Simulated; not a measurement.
TiMe3 (C₃H₉Ti), relaxed as a doublet with UKS PBE-D4/def2-SVP, starting from the GFN2-xTB geometry. Force threshold 0.02 eV/Å.

The relaxation made no stability test and no search for a lower SCF solution. No other spin state of charge 0 was run.

Start:

```xyz
13

Ti    0.5026   -0.5182    0.1628
C     1.4384    1.0499   -0.8179
H     2.1056    1.6339   -0.1659
H     0.6258    1.7249   -1.1578
H     2.0129    0.7461   -1.7064
C    -0.9500   -1.3470   -1.0617
H    -1.7764   -0.6068   -1.1002
H    -1.3686   -2.2960   -0.6918
H    -0.5995   -1.5095   -2.0929
C    -0.3581    0.1630    1.9215
H    -1.0233   -0.5775    2.3925
H    -0.9774    1.0398    1.6391
H     0.3681    0.4974    2.6787
```

```csv
step,energy (eV),largest force component (eV/Å),SCF passes
1,-26355.5200,0.395,63
2,-26355.5692,0.142,23
3,-26355.5848,0.337,27
4,-26355.6211,0.111,28
5 (rejected),-26355.5911,0.553,26
6,-26355.6341,0.039,22
7,-26355.6413,0.176,21
8,-26355.6505,0.150,22
9,-26355.6640,0.097,21
10,-26355.6670,0.201,21
11 (rejected),-26355.6467,0.495,21
12,-26355.6709,0.145,21
13,-26355.6748,0.005,22
14,-26355.6753,0.088,21
15,-26355.6761,0.021,17
16,-26355.6763,0.001,23
```

Force components are those of the run's own axes.

End:

```csv
atom,x (Å),y (Å),z (Å)
Ti1,0.3039,-0.3120,0.0962
C2,1.4270,1.1147,-0.9063
H3,1.4587,2.0843,-0.3646
H4,1.0693,1.2839,-1.9445
H5,2.4664,0.7054,-0.9554
C6,-1.0571,-1.3557,-1.0702
H7,-2.0719,-1.3819,-0.6186
H8,-0.6705,-2.4034,-1.1264
H9,-1.1236,-0.9522,-2.1034
C10,-0.3736,0.2447,1.9758
H11,-1.4515,0.0166,2.1204
H12,-0.1923,1.3195,2.1911
H13,0.2153,-0.3639,2.7059
```

By distances, no bond broke or formed. The bond that changes most is C2–H5, from 1.10 to 1.12 Å (atoms count from 1).

The force fell under the threshold at step 13, but the optimiser went on. No frequencies were taken in this run, so the end may be a saddle point.

It took 27 s on 4 threads of Arm Neoverse V1 on a shared host.
